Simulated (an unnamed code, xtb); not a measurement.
One start, two levels: CH8Si3 (intended: SMILES C1[SiH2][SiH2][SiH2]1), unrefined distance-geometry conformer 1.

```xyz
12

C     -1.0029    -0.7381     0.5523
Si     0.7045    -1.1198    -0.1294
Si     1.2092     1.0253     0.1234
Si    -0.9353     0.8598    -0.4327
H     -0.9415    -0.5617     1.6380
H     -1.7941    -1.4356     0.2345
H      1.4831    -2.0561     0.6689
H      0.5978    -1.5234    -1.5249
H      2.0810     1.6028    -0.8905
H      1.4749     1.4080     1.5012
H     -1.7837     1.9139     0.1217
H     -1.0932     0.6248    -1.8625
```
Charge 0, spin multiplicity 1.

With GFN2-xTB (xtb) the first stationary point (minimum) lies 93.9 kJ/mol below the start; the intended bonds are there; point group C2v.

Question: What does PBE0/def2-TZVP, restricted as run in the unnamed code give from the same start?

Answer: The same connectivity: the first stationary point (minimum) lies 58.6 kJ/mol below the start; the intended bonds are there; point group Cs.
Bond lengths (Å): C1–Si2 1.898, C1–Si4 1.898, C1–H5 1.096, C1–H6 1.091, Si2–Si3 2.351, Si2–H7 1.490, Si2–H8 1.490, Si3–Si4 2.351, Si3–H9 1.486, Si3–H10 1.490, Si4–H11 1.490, Si4–H12 1.490; angles (°): Si2–C1–Si4 97.3, Si2–C1–H5 108.5, Si2–C1–H6 116.8, Si4–C1–H5 108.5, Si4–C1–H6 116.8, H5–C1–H6 108.2, C1–Si2–Si3 89.3, C1–Si2–H7 115.6, C1–Si2–H8 110.2, Si3–Si2–H7 121.6, Si3–Si2–H8 110.4, H7–Si2–H8 108.4, Si2–Si3–Si4 74.6, Si2–Si3–H9 121.9 (the first ones only).  Bonds are judged by distance (1.2 times the sum of covalent radii, 1.32 for bridging hydrogen, 1.5 where pieces are held stiffly; atoms across a flat four-ring of two O, N, S or halogen bridges, and doubly bridged s-block atoms, are not joined).
